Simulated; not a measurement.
Geometry optimisation, DFT LDA, scalar-relativistic, plane waves, PAW.

Input file:

```yaml
crystal:
  lattice:
    - [7.36, 0.0, 0.0]
    - [-3.68, 6.373947, 0.0]
    - [0.0, 0.0, 14.9]
  atoms:
    - { symbol: Zr, position: [0.0, 0.0, 0.1644295] }
    - { symbol: S, position: [0.3333333, 0.1666667, 0.261745] }
    - { symbol: S, position: [0.1666667, 0.3333333, 0.0671141] }
    - { symbol: Zr, position: [0.0, 0.5, 0.1644295] }
    - { symbol: S, position: [0.3333333, 0.6666667, 0.261745] }
    - { symbol: S, position: [0.1666667, 0.8333333, 0.0671141] }
    - { symbol: Zr, position: [0.5, 0.0, 0.1644295] }
    - { symbol: S, position: [0.8333333, 0.1666667, 0.261745] }
    - { symbol: S, position: [0.6666667, 0.3333333, 0.0671141] }
    - { symbol: Zr, position: [0.5, 0.5, 0.1644295] }
    - { symbol: S, position: [0.8333333, 0.6666667, 0.261745] }
    - { symbol: S, position: [0.6666667, 0.8333333, 0.0671141] }
    - { symbol: Si, position: [0.3347034, 0.6687023, 0.4100671], spin: 1.0 }
magnetization:
  spin_polarized: true
basis:
  ecutwfc: 420.0
kpoints:
  mp_grid: { grid: [2, 2, 1] }
hamiltonian:
  xc: lda
scf:
  occupations: { method: fermi_dirac, width: 0.02 }
  lower_state_search: "off"
relax:
  f_tol: 0.03
  max_steps: 60
  adjacent_minimum: "off"
```

Run as:

```bash
$ dft run input.yaml --threads 2 --pin off --max-ram 5120MiB --backend cpu --events-out ev --progress --plain --runs-dir out
```

**Question.** Where does it end, and by what steps?

**Answer.** It converged. Limits of this set-up: coarse k mesh, slab without dipole correction. After 20 steps the energy has fallen by 2.080 eV; Si13 moved furthest, 2.16 Å. Joined: S2–Si13, Zr7–Si13, S8–Si13.

```
step  energy less start (eV)  largest force component (eV/Å)  accepted
   0                  0.0000                           1.114       yes
   1                  0.0814                           1.225        no
   2                 -0.2441                           0.203       yes
   3                 -0.2532                           0.051       yes
   4                 -0.2535                           0.031       yes
   5                 -0.2555                           0.046       yes
   6                 -0.2691                           0.194       yes
   7                 -0.3086                           0.302       yes
   8                 -0.3839                           0.401       yes
   9                 -0.5078                           0.539       yes
  10                 -0.6834                           0.785       yes
  11                 -0.9391                           1.054       yes
  12                 -1.2353                           0.908       yes
  13                 -1.4893                           0.786       yes
  14                 -1.6767                           0.537       yes
  15                 -1.8377                           0.662       yes
  16                 -2.0377                           0.452       yes
  17                 -2.0101                           0.426        no
  18                 -2.0773                           0.119       yes
  19                 -2.0791                           0.121       yes
  20                 -2.0801                           0.013       yes
```

```xyz
13
Lattice="7.3600 0.0000 0.0000 -3.6800 6.3739 0.0000 0.0000 0.0000 14.9000" Properties=species:S:1:pos:R:3
Zr 0.003 -0.231 2.564
S 1.950 0.837 3.989
S -0.001 1.962 1.275
Zr -1.899 3.059 2.563
S -0.001 4.210 3.988
S -1.913 5.112 1.037
Zr 3.679 -0.161 2.247
S 5.413 0.840 3.988
S 3.675 2.044 1.036
Zr 1.901 3.057 2.564
S 3.681 4.086 4.037
S 1.909 5.108 1.042
Si 0.005 6.209 5.180
```

Whether the end is a true minimum wasn't checked by a vibrational analysis.

Run time: 3.5 min on 2 threads of Arm Neoverse V2 (shared host), peak memory 1.1 GiB.
